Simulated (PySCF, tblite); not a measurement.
Species: C₅H₁₂AsN.
SMILES: `NC[C@@H]1CCC[AsH]1`

Jobs on this species (19 atoms, 82 electrons) with PySCF (density fitting) and tblite. Hardware of each: Arm Neoverse N1, one thread, no GPU, on a shared host. Other jobs ran on the host; a repeat could differ by tens of per cent or more.

Problem. Rank these jobs by wall time, shortest first.
A. B3LYP/pcJ-1; spin–spin couplings from 18 perturbed nuclei, spin–dipole term for 1 of them; 323 basis functions
B. delta-SCF UKS SCAN, pcX-2 on the ionised atom, pcseg-1 elsewhere, spin-free X2C; ΔSCF core ionisation, 6 holes; 202 basis functions
C. CAM-B3LYP/pcSseg-1; shieldings, ring-centre shieldings; 203 basis functions
E. CAM-B3LYP/def2-SVPD; 10 singlets by full TDDFT, 4 Tamm–Dancoff triplets, polarisability, dynamic polarisability, ΔSCF ions, density and orbital grids written; 254 basis functions

Solution. C (76 s), B (2.4 min), A (4.1 min), E (7.7 min).

All jobs:

| level and settings | work | basis functions | SCF cycles | wall time |
| --- | --- | --- | --- | --- |
| GFN2-xTB | L-BFGS relaxation | – | – | – |
| PBE0/pcSseg-1, IEF-PCM chloroform | shieldings, ring-centre shieldings | 203 | 11 | 55 s |
| PBE0/pcSseg-1, IEF-PCM acetonitrile | shieldings, ring-centre shieldings, charges and field gradients | 203 | 11 | 59 s |
| PBE0/pcSseg-1 | shieldings, ring-centre shieldings, charges and field gradients, density and orbital grids written | 203 | 12 | 73 s |
| CAM-B3LYP/pcSseg-1 | shieldings, ring-centre shieldings | 203 | 11 | 76 s |
| CAM-B3LYP/def2-SVPD, IEF-PCM acetonitrile | 6 singlets by full TDDFT, polarisability | 254 | 11 | 1.9 min |
| delta-SCF UKS SCAN, pcX-2 on the ionised atom, pcseg-1 elsewhere, spin-free X2C | ΔSCF core ionisation, 6 holes | 202 | 101 | 2.4 min |
| B3LYP/pcJ-1 | spin–spin couplings from 18 perturbed nuclei, spin–dipole term for 1 of them | 323 | 12 | 4.1 min |
| CAM-B3LYP/def2-SVPD | 10 singlets by full TDDFT, 4 Tamm–Dancoff triplets, polarisability, dynamic polarisability, ΔSCF ions, density and orbital grids written | 254 | 11 | 7.7 min |
